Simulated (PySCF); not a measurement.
Molecule: `[H]/N=C/C(CN)CN`, C4H11N3.

Bonds (- single, = double, # triple, : aromatic): N1=C2, C2-C3, C3-C4, C4-N5, C3-C6, C6-N7. N1 carries H8; C2 carries H9; C3 carries H10; C4 carries H11, H12; N5 carries H13, H14; C6 carries H15, H16; N7 carries H17, H18. Stereochemistry as in [H]/N=C/C(CN)CN.

Frames of a GFN2-xTB Langevin trajectory at 400 K; GIAO PBE0/pcSseg-1 shieldings in PySCF 2.14, gas phase, non-relativistic; equivalent atoms averaged within each frame.

Referencing at the same level of theory: 15N (σref 267.73) against NH3; 13C (σref 186.93), 1H (σref 31.72) against TMS. The references are static minima.

Task: How do the shifts (ppm) fluctuate along the trajectory?

Result: 
```tsv
time (fs)	N1	N5/N7	C2	C3	C4/C6	H8	H9	H12/H16	H11/H15	H10
250	351.9	40.4	191.2	61.8	49.2	10.26	7.72	3.08	2.98	2.70
425	367.8	42.1	181.7	56.2	54.2	11.37	8.58	3.30	4.45	1.30
625	350.9	40.5	176.1	82.7	48.0	11.47	7.99	3.48	3.30	3.91
800	358.5	35.1	188.6	60.4	51.0	10.20	7.83	4.09	3.24	2.87
1000	356.9	27.4	179.0	47.2	46.7	10.46	8.46	4.01	2.89	1.92
mean of frames	357.2	37.1	183.3	61.7	49.8	10.75	8.11	3.60	3.37	2.54
standard deviation	6.7	6.0	6.4	13.1	2.9	0.62	0.38	0.44	0.63	0.99
```

5 frames give an uncertainty of the mean of about the standard deviation over 2.2 at best, since frames this close in time may not be independent; classical motion lacks zero-point vibration, and the reference would need the same averaging.

Time and hardware: 5 timed runs behind this (PBE0/pcSseg-1 NMR shielding; inputs of 18 atoms) took 20 to 29 s of wall time each (median 20 s), on one thread of Intel Xeon Platinum 8375C. The hosts were shared with other jobs, which can slow a run.
